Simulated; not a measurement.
Cf LXVIII, 31 electrons, occupied as [Ar] 3d10 4s2 4p1 (the NIST ground configuration).

Method: scalar-relativistic Kohn-Sham, PBE, spin-polarised, spherical densities, finite nucleus; open shells are filled with parallel spins first (spin-orbit coupling, left out, can overturn this in heavy ions); Fermi nuclear charge, rms radius 5.84 fm (estimated from 0.836 A^(1/3) + 0.57 fm); computed with a radial shooting solver on a logarithmic mesh with Libxc functionals.

Energy parts (eV):
part                       energy
total                  -785215.60
kinetic                 970053.14
electron-nucleus      -1863182.71
Hartree                 117608.84
exchange-correlation     -9694.88

Orbitals (lengths in bohr, moments of r in powers of bohr):
[
 {"orbital": "1s up", "occ.": "1", "eigenvalue (eV)": "-139880.6", "<1/r>": "138.0"},
 {"orbital": "1s down", "occ.": "1", "eigenvalue (eV)": "-139878.9", "<1/r>": "138.0"},
 {"orbital": "2s up", "occ.": "1", "eigenvalue (eV)": "-30289.74", "<1/r>": "32.65"},
 {"orbital": "2s down", "occ.": "1", "eigenvalue (eV)": "-30288.79", "<1/r>": "32.65"},
 {"orbital": "2p up", "occ.": "3", "eigenvalue (eV)": "-25394.82", "<1/r>": "26.26"},
 {"orbital": "2p down", "occ.": "3", "eigenvalue (eV)": "-25393.42", "<1/r>": "26.26"},
 {"orbital": "3s up", "occ.": "1", "eigenvalue (eV)": "-10791.88", "<1/r>": "12.18"},
 {"orbital": "3s down", "occ.": "1", "eigenvalue (eV)": "-10790.24", "<1/r>": "12.18"},
 {"orbital": "3p up", "occ.": "3", "eigenvalue (eV)": "-9433.090", "<1/r>": "10.42"},
 {"orbital": "3p down", "occ.": "3", "eigenvalue (eV)": "-9431.212", "<1/r>": "10.42"},
 {"orbital": "3d up", "occ.": "5", "eigenvalue (eV)": "-8416.380", "<1/r>": "9.589"},
 {"orbital": "3d down", "occ.": "5", "eigenvalue (eV)": "-8414.693", "<1/r>": "9.590"},
 {"orbital": "4s up", "occ.": "1", "eigenvalue (eV)": "-5340.311", "<1/r>": "5.979"},
 {"orbital": "4s down", "occ.": "1", "eigenvalue (eV)": "-5331.663", "<1/r>": "5.982"},
 {"orbital": "4p up", "occ.": "1", "eigenvalue (eV)": "-4828.628", "<1/r>": "5.318"},
 {"orbital": "4p down", "occ.": "0", "eigenvalue (eV)": "-4819.897", "<1/r>": "5.318"}
]

The highest occupied level is 4p up at -4828.6 eV. For comparison, the ionisation energy in NIST's Atomic Spectra Database is 5190 eV (theoretical). In exact Kohn-Sham theory the highest level is minus the ionisation energy, but local and semilocal functionals leave it too shallow, through self-interaction and a potential that decays too fast; potentials with the right tail come closer. Summed over all electrons, <r^2> = 0.6104 bohr^2, which gives a Langevin (diamagnetic) susceptibility term of -0.483 x 10^-6 cm^3/mol. Spin moment in Bohr magnetons: 1. The electron density at the nucleus is 1.151e+07 e/bohr^3 (large components only). The spin density at the nucleus is -132.79 e/bohr^3 (1s -89.84, 2s 29.57, 3s 1.63, 4s -74.14). The density falls to 0.001 e/bohr^3 at r = 0.68 bohr.

Run time: the calculation behind this needed 0.18 s of wall time on one thread (processor not recorded).
